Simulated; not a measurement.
Reactions of CH$_{5}$BClNSi (`Cl[SiH2]C1BN1`).

Calculated with an electronic-structure code (gas phase, PBE0-D4/def2-TZVP geometries, no zero-point term in ΔE). CCSD(T)/CBS adds triple-zeta CCSD(T) − MP2 to the extrapolated MP2 energy (def2 sets, frozen cores). This one scheme is used for every species. Functionals use def2-TZVPP. For Ge outer-core shells are correlated without core-valence functions, which leaves a few kJ/mol of doubt a bond. Scalar relativity is left out up to krypton. Each species was taken in one conformer, which may not be the lowest.

```
                                                                     reaction  ωB97M-V (kcal/mol)  CCSD(T)/CBS(def2) (kcal/mol)
                                `Cl[SiH2]C1BN1` + H–F → `FC1BN1` + `[SiH3]Cl`                12.1                          15.2
              `Cl[SiH2]C1BN1` + `F[SiH](F)S` → `F[SiH](F)S[SiH2]Cl` + `B1CN1`               -14.7                         -14.7
            `Cl[SiH2]C1BN1` + `NC(F)[SiH3]` → `NC(F)[SiH2]Cl` + `[SiH3]C1BN1`                 1.0                           1.2
`Cl[SiH2]C1BN1` + `[NH2][AlH][SiH2]O` → `[NH2][AlH][SiH2][SiH2]Cl` + `OC1BN1`                28.3                          28.6
        `Cl[SiH2]C1BN1` + `O[Si](O)(F)Cl` → `O[Si](O)(Cl)[SiH2]Cl` + `FC1BN1`                51.3                          52.6
        `Cl[SiH2]C1BN1` + `N[Si](F)(F)Cl` → `F[Si](F)(Cl)N[SiH2]Cl` + `B1CN1`               -15.0                         -15.0
          `Cl[SiH2]C1BN1` + `[AlH2][SiH3]` → `[AlH2][SiH2]Cl` + `[SiH3]C1BN1`                 3.3                           3.3
               `Cl[SiH2]C1BN1` + `[SH][GeH3]` → `Cl[SiH2][S][GeH3]` + `B1CN1`               -14.5                         -15.1
                            `Cl[SiH2]C1BN1` + `OCO` → `OC[SiH2]Cl` + `OC1BN1`                 7.5                           8.2
    `Cl[SiH2]C1BN1` + `S[Si](Cl)(Cl)Cl` → `Cl[SiH2]S[Si](Cl)(Cl)Cl` + `B1CN1`               -14.7                         -14.9
```

Largest T1 diagnostic: 0.014, for `[SiH3]C1BN1`.

Wall times of runs on species here (2 to 12 atoms): PBE0-D4/def2-TZVPP single point (25 runs), 0.15 to 8.5 s each on 2 to 4 threads, plus one NVIDIA H100 GPU for 3 of the runs; PBE0-D4/def2-TZVP vibrational analysis (17 runs), 1.2 s to 3.3 min each on 2 to 4 threads, plus one NVIDIA H100 GPU for one of the runs. They ran on various AMD EPYC, Arm Neoverse and Intel Xeon processors (where recorded). Some hosts and some GPUs were shared, and the program was a development build.
